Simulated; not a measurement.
The mean radii <r> (bohr) of the occupied orbitals of an atom or ion are listed with their occupations. All-electron calculation, scalar-relativistic Kohn-Sham, exchange-only r2SCAN, spin-unpolarised, spherical densities, finite nucleus; meta-GGA in the generalised Kohn-Sham scheme; Fermi nuclear charge, rms radius of each element as measured or else 0.836 A^(1/3) + 0.57 fm. Program: a radial shooting solver on a logarithmic mesh with Libxc functionals.

orbital  occ.      <r>
1s          2  0.01016
2s          2  0.04261
2p          6  0.04255
3s          2   0.1110
3p          6   0.1201
3d         10   0.1108
4s          2   0.2370
4p          6   0.2643
4d         10   0.2731
4f         14   0.2602
5s          2   0.4718
5p          6   0.5427
5d         10   0.6138
6s          2   0.9803
5f         14   0.7518
6p          6    1.235
7s          1    2.673
6d          9    1.942

Name the element and its charge.

Answer. Z = 110, darmstadtium, charge 0: Ds in [Rn] 5f14 6d9 7s1. The 1s radius gives Z: for a bare nucleus <r> = (2 gamma + 1)/(2Z) with gamma = sqrt(1 - (Z/c)^2), 0.009967 bohr for Z = 110, and screening makes it slightly larger (0.01016 here). The occupations add up to 110, and the charge is Z minus that.

The run behind this took 0.18 s (wall time) on one thread (processor not recorded).
